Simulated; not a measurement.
Input:

Input:
```yaml
crystal:
  periodic: [false, false, false]
  atoms:
    - {symbol: B, position_ang: [-0.63828070, 0.19445736, 0.00069969]}
    - {symbol: N, position_ang: [0.63078365, -0.32099861, -0.00354644]}
    - {symbol: H, position_ang: [-1.61807449, -0.55359993, -0.02141969]}
    - {symbol: H, position_ang: [-0.93312821, 1.40011256, 0.02575142]}
    - {symbol: H, position_ang: [1.32712062, 0.42819083, 0.01699493]}
basis:
  gaussian:
    orbitals: cc-pVQZ
hamiltonian:
  xc: pbe
total_charge: -1
magnetization: {spin_polarized: false}
correlation: {method: rpa, electrons: outside_noble_gas}
```

Task: Which total energy does the run end on?

Result: -81.49276 Eh (RPA@PBE/cc-pVQZ). The basis has 200 functions.
